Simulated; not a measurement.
Computed with an electronic-structure code on PBE0-D4/def2-TZVP structures; ΔE is electronic, products minus reactants. CCSD(T)/CBS adds triple-zeta CCSD(T) − MP2 to the extrapolated MP2 energy (def2 sets, frozen cores). This one scheme is used for every species. DFT in def2-TZVPP. Each species was taken in one conformer, which may not be the lowest.

Reaction (cleavage of the Si–Al bond): `[CH3][AlH][SiH](F)[SiH3]` + `O[SiH3]` → `F[SiH]([SiH3])O[SiH3]` + `[CH3][AlH2]`

`[CH3][AlH][SiH](F)[SiH3]`:

Z-matrix (Å, degrees):
```
C
Al 1 1.950
H 1 1.095 2 111.1
H 1 1.097 2 109.6 3 -117.4
H 1 1.092 2 113.2 3 122.4
Si 2 2.467 1 122.0 3 -133.2
H 2 1.593 1 120.8 3 49.3
Si 6 2.350 2 112.7 1 -115.6
F 6 1.622 2 110.9 1 6.4
H 6 1.496 2 111.7 1 125.0
H 8 1.488 6 112.7 2 178.4
H 8 1.489 6 110.8 2 56.5
H 8 1.490 6 107.7 2 -61.4
```

`O[SiH3]`:

Z-matrix (Å, degrees):
```
Si
O 1 1.648
H 1 1.489 2 111.7
H 1 1.489 2 111.7 3 120.9
H 1 1.481 2 105.9 3 -119.6
H 2 0.957 1 117.9 3 -60.5
```

`F[SiH]([SiH3])O[SiH3]`:

Cartesian coordinates in Å:
```
F 2.204 -0.512 0.911
Si 0.777 0.201 1.043
Si -0.859 -1.475 1.193
O 0.541 1.138 -0.261
Si 0.129 1.239 -1.846
H 0.852 1.090 2.226
H -2.205 -0.847 1.277
H -0.634 -2.298 2.412
H -0.811 -2.354 -0.006
H -0.519 2.552 -2.074
H -0.820 0.146 -2.187
H 1.345 1.121 -2.688
```

`[CH3][AlH2]`:

```xyz
7

C    -0.698   -0.412   -0.379
Al    0.809    0.515    0.442
H    -0.857   -0.118   -1.419
H    -0.506   -1.493   -0.384
H    -1.631   -0.264    0.171
H     2.032    1.015   -0.443
H     0.851    0.757    2.013
```

| level | ΔE (kJ/mol) | difference from CCSD(T)/CBS |
| --- | --- | --- |
| r2SCAN-D4 | -119.0 | 6.0 |
| B97M-V | -132.0 | -7.0 |
| ωB97X-V | -124.8 | 0.2 |
| ωB97M-V | -129.6 | -4.6 |
| PBE-QIDH | -120.5 | 4.5 |
| PBE | -94.9 | 30.1 |
| BLYP | -114.2 | 10.8 |
| r2SCANh | -120.0 | 5.0 |
| r2SCAN0 | -122.4 | 2.6 |
| LC-ωPBE | -117.3 | 7.7 |
| HF/def2-SVP | -142.0 | -17.0 |
| CCSD(T)/def2-SVP | -124.1 | 0.9 |
| HF/def2-TZVPP | -149.9 | -24.9 |
| CCSD/def2-TZVPP | -128.8 | -3.8 |
| CCSD(T)/def2-TZVPP | -125.4 | -0.4 |
| CCSD/CBS(def2) | -128.3 | -3.3 |
| CCSD(T)/CBS | -125.0 | 0 |

Largest T1 diagnostic among the species: 0.013.

From PBE to PBE0 (25 % exact exchange), in def2-TZVPP and without D4, ΔE moves by −10.1 kJ/mol. Leaving LDA and LC-ωPBE aside and taking each functional with its dispersion term where it has one, the values, not all of them listed here, spread over 40.3 kJ/mol, from BHLYP-D4 to PBE-D4. LDA lies −8.7 kJ/mol from PBE without D4. In def2-TZVPP, CCSD(T) changes the Hartree–Fock value by +24.5 kJ/mol (the triples alone add +3.4 kJ/mol) and MP2 changes it by +17.3 kJ/mol.

CCSD(T)/CBS has its own doubt, a few kJ/mol and more with outer-core shells, so smaller differences from it don't rank the levels.

Wall-clock times of runs on species here (6 to 13 atoms): PBE-D4/def2-TZVPP single point (4 runs), 1.1 to 3.2 s each; BHLYP-D4/def2-TZVPP single point (4 runs), 1 to 4.7 s each; CCSD(T)/def2-SVP single point (4 runs), 0.4 to 7 s each; B97M-V/def2-TZVPP single point (4 runs), 3.5 to 12 s each; PBE0-D4/def2-TZVP relaxation (4 runs), 4.3 to 78 s each; CCSD(T)/def2-TZVPP single point (4 runs), 5.5 s to 4.6 min each. They ran on 2 to 4 threads of Arm Neoverse V1 or Arm Neoverse V2 (where recorded). Some hosts were shared, so the times are rough. The program was a development build.
